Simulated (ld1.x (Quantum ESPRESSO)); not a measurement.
# Eu (Z = 63): TM pseudisation with LDA (PZ), scalar-relativistic reference atom.

Eu (Z = 63), norm-conserving Troullier–Martins (Kleinman–Bylander form), made with ld1.x (Quantum ESPRESSO) 7.5 (LDA (PZ), scalar-relativistic). Core [Kr] 4d10, reference 4f7 5s2 5p6 5d0 6s2 6p0. Waves: 5s (bound): rc 1.25 bohr; 5p (bound): rc 2.30 bohr; 5d (bound, empty): rc 2.65 bohr; 4f (bound): rc 0.70 bohr. Local part: all-electron potential smoothed inside 0.70 bohr (lloc = -2). Core correction: none.

Occupied shells without a wave of their own: 6s. They enter only through the test configuration that unscreens the potential.

All-electron outer shells of the reference configuration (LDA (PZ), scalar-relativistic, ld1.x):

| shell | level (eV) | outermost node (bohr) | outermost maximum (bohr) |
| --- | --- | --- | --- |
| 4p | -257.76 | 0.30 | 0.55 |
| 4d | -134.70 | 0.27 | 0.57 |
| 5s | -44.79 | 0.67 | 1.23 |
| 5p | -23.87 | 0.72 | 1.41 |
| 6s | -3.77 | 1.66 | 3.56 |
| 4f | -2.91 | – | 0.59 |
| 5d | -1.72 | 0.82 | 2.19 |
| 6p | -1.24 | 2.02 | 4.93 |

(1) Is a potential produced?

Results:

(1) No. ld1.x (Quantum ESPRESSO) 7.5 stopped with "run_pseudo: Errors in PS-KS equation": the pseudo-atom solver did not find the valence states with the expected number of nodes, which is the usual sign of a ghost state. Before that it printed "Warning: n=2, l=0 expected 1 nodes, found 2".

Timing: the calculation behind this lasted 1.4 s of wall time on one thread (processor not recorded).
